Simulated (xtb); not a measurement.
Species: C$_{3}$HN, SMILES `C#CC#N` (charge 0, multiplicity 1).

**Question.** Give a relaxed geometry from GFN2-xTB (xtb).

**Answer.** The relaxed molecule is linear (the atoms follow the SMILES, hydrogen last).
Bonds (Å): C1–C2 1.204, C1–H5 1.050, C2–C3 1.365, C3–N4 1.148. Bond angles (°): C2–C1–H5 180.0, C1–C2–C3 180.0, C2–C3–N4 180.0.
